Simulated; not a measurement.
Results at the PBE0-D4/def2-TZVP geometry: HOMO energy (PBE0/def2-TZVPP) -7.47 eV; size of the dipole moment (B3LYP/def2-TZVPP) 0.98 D; HOMO energy (ωB97M-V/def2-TZVPP) -9.71 eV.

Each molecule was computed in one conformer, which needn't be the lowest.

Problem. Which molecule gave them?
A. `C#C[O][GeH2][CH3]`
B. `FC[SiH2]NP`
C. `[SiH3]C[CH2][InH2]`
D. `N[CH](F)[InH2]`

Solution. B. The others give `[SiH3]C[CH2][InH2]`: -7.05, 1.59, -9.20; `N[CH](F)[InH2]`: -7.12, 1.27, -9.32; `C#C[O][GeH2][CH3]`: -6.78, 3.09, -9.04.

B3LYP here is the variant with VWN-RPA as its local correlation; programs differ in this.

Wall-clock times of runs on species here: PBE0-D4/def2-TZVP vibrational analysis (3 runs), 1.7 to 4.1 min each. They ran on 4 threads of Arm Neoverse V1 or Arm Neoverse V2. Shared hosts; development build.
